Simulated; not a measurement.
All-electron atom: Rn V in [Xe] 4f14 5d10 6p(up 1.5, down 1.5) 6s(up 0.5, down 0.5) (fractional occupations, a model configuration).

Calculated with a radial shooting solver on a logarithmic mesh with Libxc functionals: scalar-relativistic Kohn-Sham, LDA (Slater exchange, Perdew-Wang correlation), spin-polarised, spherical densities, point nucleus.

Energy parts (Ry):
part                        energy
total                  -47079.9195
kinetic                 54019.5784
electron-nucleus      -117910.5355
Hartree                 17622.7302
exchange-correlation     -811.6927

Orbitals (lengths in bohr, moments of r in powers of bohr; <r^-3> diverges for s and p1/2):
orbital  occ.  eigenvalue (Ry)   <1/r>  <r^-3>
1s          2        -7248.711   109.4       -
2s          2        -1322.818   25.73       -
2p          6        -1122.166   22.17   35840
3s          2        -326.9446   9.518       -
3p          6        -270.2404   8.502    8467
3d         10        -215.9513   7.948   994.8
4s          2        -80.44922   4.126       -
4p          6        -61.88644   3.679    2143
4d         10        -41.52647   3.317   225.6
4f         14        -19.31934   2.952   48.04
5s          2        -18.17571   1.798       -
5p          6        -12.72618   1.550   451.9
5d         10         -6.70105   1.235   35.44
6s          1         -4.66023  0.7504       -
6p          3         -3.37606  0.6189   74.93

The highest occupied level is 6p at -45.934 eV. Summed over all electrons, <r^2> = 43.35 bohr^2, which gives a Langevin (diamagnetic) susceptibility term of -34.3 x 10^-6 cm^3/mol.

The calculation behind this took 0.41 s on one thread (processor not recorded).
